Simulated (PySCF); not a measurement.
Substituent chemical shifts

Parent skeleton `[CH3:1][C:2]#[C:3][SiH:4]([F:5])[CH2:6][CH3:7]`; one hydrogen on atom 6 is replaced by X. Hydrogens on one atom are averaged.

- shielding tensors at PBE0/pcSseg-1 (GIAO)
- geometry from GFN2-xTB
- code: PySCF 2.14
- no solvent, averaged over atoms made equivalent by symmetry, fast rotation or ring inversion, one conformer, non-relativistic

Scale: 13C (σref 186.93) and 29Si (σref 349.16) and 1H (σref 31.72) vs TMS; 19F (σref 170.95) against CFCl3 (reference shieldings calculated alike).

Known members:
```tsv
X	C1	C2	C3	Si4	F5	C6	C7	H(C1)	H(Si4)
CH2OH	5.8	114.0	83.6	-9.4	-203.3	32.7	14.1	2.13	5.09
NMe2	5.8	115.4	85.4	-10.8	-201.4	56.0	5.2	2.13	5.07
OC2H5	5.7	112.9	85.5	-25.9	-193.7	72.5	18.3	2.09	4.74
C2H5	5.8	114.0	83.4	-12.7	-201.7	27.7	11.6	2.10	5.05
cPr	5.8	114.2	83.4	-13.8	-199.3	32.7	16.1	2.13	5.13
```

Four more derivatives gave (δ, ppm):
```json
{"compound": "1", "C1": "5.7", "C2": "114.3", "C3": "82.7", "Si4": "-19.2", "F5": "-201.8", "C6": "66.4", "C7": "19.8", "H(C1)": "2.08", "H(Si4)": "4.82"}
{"compound": "2", "C1": "5.6", "C2": "115.6", "C3": "83.7", "Si4": "-9.9", "F5": "-187.4", "C6": "57.5", "C7": "18.8", "H(C1)": "2.15", "H(Si4)": "4.64"}
{"compound": "3", "C1": "5.7", "C2": "117.0", "C3": "80.4", "Si4": "-20.3", "F5": "-195.4", "C6": "12.5", "C7": "14.0", "H(C1)": "2.20", "H(Si4)": "5.15"}
{"compound": "4", "C1": "5.7", "C2": "114.6", "C3": "82.3", "Si4": "-11.3", "F5": "-201.9", "C6": "23.9", "C7": "21.8", "H(C1)": "2.12", "H(Si4)": "5.30"}
```

Their substituents are C(S)CH3, CH2SiH3, CN, N=CH2. Which is which?

Results:

1: X = N=CH2 (C=N[C@@H](C)[Si@H](F)C#CC); 2: X = C(S)CH3 (CC#C[Si@@H](F)[C@@H](C)C(C)=S); 3: X = CN (CC#C[Si@@H](F)[C@@H](C)C#N); 4: X = CH2SiH3 (CC#C[Si@@H](F)[C@@H](C)C[SiH3]).

Unscaled 19F shifts against computed CFCl3 carry errors that often reach 10 to 50 ppm.

Cost: 9 timed runs behind this (PBE0/pcSseg-1 NMR shielding; inputs of 17 to 24 atoms) needed 69 s to 2.4 min of wall time each (median 94 s), on one thread of Arm Neoverse N1. The hosts were shared, so the times are rough.
